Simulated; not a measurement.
Effect of the nuclear size on neutral flerovium, [Rn] 5f14 6d10 7s2 7p2. Method: Dirac Kohn-Sham, LDA (Slater exchange, Perdew-Wang correlation), spin-unpolarised, spherical densities, finite nucleus; open shells fill j = l - 1/2 first; Fermi nuclear charge, rms radius 6.1 fm; computed with a radial shooting solver on a logarithmic mesh with Libxc functionals. The rms radius is varied about that value; shifts are against it.

| rms radius (fm) | total energy shift (eV) | density at nucleus (e/bohr^3) | 1s1/2 shift (meV) | 2s1/2 shift (meV) | 5p1/2 shift (meV) | 6s1/2 shift (meV) | 6p1/2 shift (meV) | 7s1/2 shift (meV) | 7p1/2 shift (meV) |
|---|---|---|---|---|---|---|---|---|---|
| 5.1514 | -973 | 4.925e+07 | -342000 | -74900 | -299 | -391 | -54.9 | -45.2 | 1.15 |
| 5.8167 | -294 | 4.376e+07 | -103000 | -22600 | -90.7 | -118 | -16.6 | -13.6 | 0.345 |
| 6.1036 | 0 | 4.175e+07 | 0.000 | 0.000 | 0.000 | 0.000 | 0.000 | 0.000 | 0.000 |
| 6.5553 | 464 | 3.895e+07 | 163000 | 35600 | 144 | 186 | 26.4 | 21.4 | -0.540 |
| 6.9093 | 828 | 3.7e+07 | 291000 | 63500 | 257 | 331 | 47.2 | 38.2 | -0.961 |

Slopes of the eigenvalues against <r^2> in GHz/fm^2, as finite differences over the two radii next to the reference (eigenvalue slopes, not the field-shift constants of lines): 1s1/2 7050000, 2s1/2 1540000, 5p1/2 6200, 6s1/2 8030, 6p1/2 1140, 7s1/2 927, 7p1/2 -23.4.

Run times: 5 timed runs behind this took 0.22 s of wall time each, on one thread (processor not recorded).
